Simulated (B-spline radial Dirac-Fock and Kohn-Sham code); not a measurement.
**Electron momentum distribution of Rn⁴⁸⁺: Compton profiles**

System: Rn⁴⁸⁺, configuration [Kr] 4d2.

The computed values come from a radial finite-basis atomic code: the impulse approximation on relativistic Hartree-Fock (Dirac-Fock) wave functions, averaged over the configuration. pz is in atomic units of momentum; subshell profiles are per electron, for a selection of subshells; open shells are spread over both j values by their weights.

| pz | J total | J 3d3/2 | J 4p3/2 | J 4d3/2 | J 4d5/2 |
| --- | --- | --- | --- | --- | --- |
| 0 | 1.560 | 0.0260 | 0.0741 | 0.0541 | 0.0550 |
| 0.5 | 1.555 | 0.0260 | 0.0741 | 0.0541 | 0.0550 |
| 0.6 | 1.553 | 0.0260 | 0.0741 | 0.0541 | 0.0550 |
| 0.8 | 1.548 | 0.0260 | 0.0741 | 0.0541 | 0.0550 |
| 1 | 1.541 | 0.0260 | 0.0740 | 0.0541 | 0.0550 |
| 1.2 | 1.533 | 0.0260 | 0.0739 | 0.0541 | 0.0550 |
| 1.4 | 1.524 | 0.0260 | 0.0737 | 0.0540 | 0.0550 |
| 1.6 | 1.513 | 0.0260 | 0.0734 | 0.0540 | 0.0550 |
| 1.8 | 1.500 | 0.0260 | 0.0730 | 0.0540 | 0.0549 |
| 2 | 1.486 | 0.0260 | 0.0725 | 0.0540 | 0.0549 |
| 2.5 | 1.445 | 0.0260 | 0.0705 | 0.0539 | 0.0548 |
| 3 | 1.395 | 0.0260 | 0.0672 | 0.0536 | 0.0545 |
| 4 | 1.275 | 0.0260 | 0.0573 | 0.0522 | 0.0529 |
| 5 | 1.141 | 0.0259 | 0.0441 | 0.0488 | 0.0492 |
| 7 | 0.8914 | 0.0255 | 0.0199 | 0.0358 | 0.0354 |
| 10 | 0.6490 | 0.0238 | 0.00766 | 0.0139 | 0.0132 |
| 15 | 0.4078 | 0.0173 | 0.00578 | 0.00328 | 0.00338 |
| 20 | 0.2469 | 0.0100 | 0.00177 | 0.00300 | 0.00307 |
| 30 | 0.1034 | 0.00249 | 0.000526 | 0.00108 | 0.00101 |
| 40 | 0.05066 | 0.000584 | 0.000400 | 0.000268 | 0.000230 |
| 60 | 0.01671 | 4.47e-05 | 9.70e-05 | 2.03e-05 | 1.52e-05 |
| 100 | 0.003755 | 1.04e-06 | 6.08e-06 | < 1e-6 | < 1e-6 |

J(0) = 1.560. The 4p3/2 subshell gives the largest part, 19 %.

Mean momentum ⟨p⟩ by subshell (a.u.): 1s1/2 98.3, 2s1/2 35.1, 2p1/2 45.7, 2p3/2 38.2, 3s1/2 17.9, 3p1/2 21.2, 3p3/2 19.1, 3d3/2 22.8, 3d5/2 22.1, 4s1/2 10.8, 4p1/2 12.1, 4p3/2 11.3, 4d3/2 12.8, 4d5/2 12.6.
